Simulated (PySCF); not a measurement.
Al(OH)3(NH3) (AlH6NO3), SMILES N.[OH][Al]([OH])[OH] (of its parts, which are bonded in the computed structure), neutral, multiplicity 1.

Geometry optimised at PBE-D3(BJ)/def2-SVP. The values are those of a single conformer.

Computed with PySCF 2.14.0 with C-PCM-ωB97X/def2-SVP.

The values are the electrostatic part of the solvation free energy, E(continuum) − E(gas) at the gas-phase geometry, in a cavity of scaled van der Waals radii (PySCF's table); cavitation and dispersion terms are not included. A continuum can't describe solvent molecules that bind to the metal. In vacuum the orbital gap is 12.61 eV. The dipole moment in vacuum is 2.66 D.

### Question
Estimate the values in water (ε = 78.36), diethylether (ε = 4.24), n-hexane (ε = 1.88). (The exact figures need the calculation; the answer reports its results.)

### Answer

```tsv
solvent	ε	ΔG(elec) (kcal/mol)	dipole (D)	gap (eV)
water	78.36	-17.7	2.89	13.12
diethylether	4.24	-13.5	2.84	13.04
n-hexane	1.88	-8.1	2.77	12.90
```
